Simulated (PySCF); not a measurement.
Species: C5H8FNSi.
Atom-mapped SMILES: `[CH3:1][SiH2:2][n:3]1[cH:4][cH:5][cH:6][c:7]1[F:8]`

Probes without a nucleus sit at each ring's centroid and 1 Å off its mean plane on both sides; NICS is minus the shielding there, NICSzz its component along the normal. Level: GIAO PBE0/pcSseg-1 (PySCF, non-relativistic, gas phase) on the GFN2-xTB geometry, one conformer.

Ring bond lengths (Å), with Mayer bond orders in brackets: N3–C4 1.372 (1.09), C4–C5 1.360 (1.58), C5–C6 1.419 (1.28), C6–C7 1.358 (1.56), C7–N3 1.359 (1.14).

Q: What do the NICS probes read (ppm)?

A: 
```json
{"ring": "N3–C4–C5–C6–C7", "type": "5-membered ring with N; formal bonds all aromatic", "NICS(0)": "-14.1", "NICS(1), two faces": "-10.1 / -10.1", "NICS(1)zz, two faces": "-26.3 / -25.8", "rms pucker (Å)": "0.00", "centre to ring atoms, mean (Å)": "1.17"}
```

Q: What do they say, and how far can they be read as aromaticity?

A: 
- N3–C4–C5–C6–C7: mean NICS(1)zz -26.1 ppm, shielded. The ring is flat and has no four-coordinate atom; by the NICS criterion it is aromatic.

Q: And the bond-length index? HOMA = 1 − mean of α(R − Ropt)² over the ring bonds, with Krygowski's 1993 parameters (CC: Ropt 1.388 Å, α 257.7 Å⁻²; CN: Ropt 1.334 Å, α 93.52 Å⁻²).

A: 
- N3–C4–C5–C6–C7: HOMA 0.83; the largest term is that of C5–C6, α(R − Ropt)² = 0.24. The geometric and the magnetic index point the same way.

Q: What are the shieldings of the ring atoms and their hydrogens in the same run (means over atoms taken as equivalent)?

A: 
| atoms | environment | σ isotropic (ppm) |
| --- | --- | --- |
| N3 | pyrrole-type nitrogen | 104.4 |
| C4 | aromatic CH next to a ring nitrogen | 69.6 |
| C5 | aromatic CH carbon | 72.8 |
| C6 | aromatic CH carbon | 92.7 |
| C7 | aromatic C–F carbon | 26.5 |
| H on C4 | aromatic hydrogen | 25.65 |
| H on C5 | aromatic hydrogen | 25.42 |
| H on C6 | aromatic hydrogen | 25.86 |

Shape of the structure used: `[CH3:1][SiH2:2][n:3]1[cH:4][cH:5][cH:6][c:7]1[F:8]`: C1–Si2–N3–C4 119°.

Cost: the PBE0/pcSseg-1 NMR shielding run behind this (16 atoms in its input) took 25 s of wall time on one thread of Arm Neoverse V1, with a peak memory of 0.83 GiB. The host was shared with other jobs.
